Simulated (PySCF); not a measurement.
Intended: C$_{3}$H$_{9}$Bi, singlet, at a GFN2-xTB geometry (such geometries of metal compounds can be far from the true shape) (core potentials on Bi), HF/def2-SV(P) in PySCF.

The PySCF input:
```python
from pyscf import gto, scf

mol = gto.Mole()
mol.atom = '''
Bi   -0.00265924   -0.00463990    0.32774277
C    -1.05486994   -1.53919065   -0.96882360
H    -0.64425811   -2.52383649   -0.78776141
H    -0.90946744   -1.27908881   -2.00731595
H    -2.11451925   -1.54953889   -0.74958142
C    -0.80582360    1.70974853   -0.92080720
H    -0.65333574    1.48323884   -1.96613109
H    -0.28504596    2.62610321   -0.67562231
H    -1.86385686    1.84117722   -0.73586087
C     1.88353121   -0.13071016   -0.92504196
H     1.61103079   -0.12000137   -1.97045578
H     2.41685485   -1.04639693   -0.70569174
H     2.41685485   -1.04639693   -0.70569174
H     2.52628836    0.71436864   -0.71619253
'''
mol.basis = 'def2-sv(p)'
mol.ecp = {'Bi': 'def2-sv(p)'}
mol.verbose = 3
mol.build()

mf = scf.RHF(mol)
mf.kernel()
```

The log (banner, timings and long lists left out):

```
Traceback (most recent call last):
  File "input.py", line 23, in <module>
  File "site-packages/pyscf/gto/mole.py", line 2604, in build
  File "site-packages/pyscf/gto/mole.py", line 2392, in nelec
RuntimeError: Electron number 51 and spin 0 are not consistent
Note mol.spin = 2S = Nalpha - Nbeta, not 2S+1
```

Task: Why isn't this the intended calculation, and what should change?

Result: The line of atom 12 was pasted twice. The run stops with an error: `RuntimeError: Electron number 51 and spin 0 are not consistent`. Mend: delete the second copy.
```diff
-H     2.41685485   -1.04639693   -0.70569174
```
The mended run converges to -332.24591 Eh.
